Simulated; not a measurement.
CH2NO, SMILES `[NH+]C=O` (charge 1, multiplicity 3).

Z-matrix (Å, degrees):
```
C
O 1 1.2355
N 1 1.3117 2 126.27
H 3 1.0274 1 125.65 2 116.51
H 1 1.1205 2 115.09 3 -173.92
```
Charge +1, spin multiplicity 3.

Frozen-core energies in cc-pVDZ from the program at a geometry from PBE0-D3(BJ)/def2-TZVP; the HF reference has <S^2> = 2.03 and the T1 diagnostic is 0.036.

| level | energy (Ha) |
|---|---|
| HF | -167.96690 |
| MP2 | -168.35191 |
| CCSD | -168.39003 |

### Question
Estimate the energies of CCSD(T), CCSDT and CCSDT(Q), and give each level's difference from CCSDT(Q).

### Answer

```json
[
 {"level": "MP2", "energy (Ha)": "-168.35191", "difference from CCSDT(Q) (mHa)": "55.13"},
 {"level": "CCSD", "energy (Ha)": "-168.39003", "difference from CCSDT(Q) (mHa)": "17.00"},
 {"level": "CCSD(T)", "energy (Ha)": "-168.40395", "difference from CCSDT(Q) (mHa)": "3.09"},
 {"level": "CCSDT", "energy (Ha)": "-168.40568", "difference from CCSDT(Q) (mHa)": "1.35"},
 {"level": "CCSDT(Q)", "energy (Ha)": "-168.40704", "difference from CCSDT(Q) (mHa)": "0.00"}
]
```
